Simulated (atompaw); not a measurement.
Building the PAW (atompaw) potential for carbon (LDA (PW92), non-relativistic).

atompaw 4.2.0.5 input, output lines left out:

```
C 6
LDA-PW loggrid 1500 logderivrange -3 5 201
2 2 0 0 0 0
2 1 1.5
0 0 0
c
v
v
2
1.85 1.45 1.55 1.75
y
-0.95
n
y
1.15
n
y
0.15
n
custom rrkj gramschmidtortho besselshape
3 0 vpsmatchnc
1.85
1.85
1.85
1.85
1.85
```

**Question.** Does this generation succeed?

**Answer.** No. atompaw 4.2.0.5 stopped with "atompaw: The overlap operator has at least one negative eigenvalue!": the overlap operator built from these waves and projectors is not positive definite.

Timing: the atompaw run behind this lasted 0.16 s of wall time on one thread (processor not recorded).
